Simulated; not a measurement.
Species: Pa III. Configuration: [Xe] 4f14 5d10 5f4 6p6 6d1 (not the ground configuration). All-electron calculation, scalar-relativistic Kohn-Sham, RPBE, spin-polarised, spherical densities, finite nucleus; open shells are filled with parallel spins first (spin-orbit coupling, left out, can overturn this in heavy ions); Fermi nuclear charge, rms radius 5.6995 fm. Program: a radial shooting solver on a logarithmic mesh with Libxc functionals.

Normalised radial functions P(r) = r R(r), r in bohr:

```
   r/bohr * 5p down (the largest magnitude, 1.36, reaches the edge; | marks zero)
  0.00119                             *
 0.001626                             *
 0.002203                             *
  0.00301                             |*
 0.004079                             |*
 0.005573                             |*
 0.007553                             | *
  0.01032                             |  *
  0.01398                             |    *
  0.01895                             |      *
  0.02589                             |       *
  0.03509                             |       *
  0.04794                             |   *
  0.06497                           * |
  0.08876                    *        |
   0.1203                  *          |
   0.1643                           * |
   0.2227                             |          *
   0.3043                             |              *
   0.4124                             *
   0.5634        *                    |
   0.7635  *                          |
    1.043            *                |
    1.414                       *     |
    1.931                            *|
    2.618                             *
    3.576                             *
    4.846                             *
    6.621                             *
    8.973                             *
```

5p down: eigenvalue -208.17 eV, 3 radial nodes at r = 0.0605, 0.173, 0.412 bohr, <r> = 0.768 bohr, 90 % of the charge inside 1.09 bohr.

The run behind this took 0.33 s of wall time on one thread of Arm Neoverse V2. The host was shared with other jobs, which can slow a run.
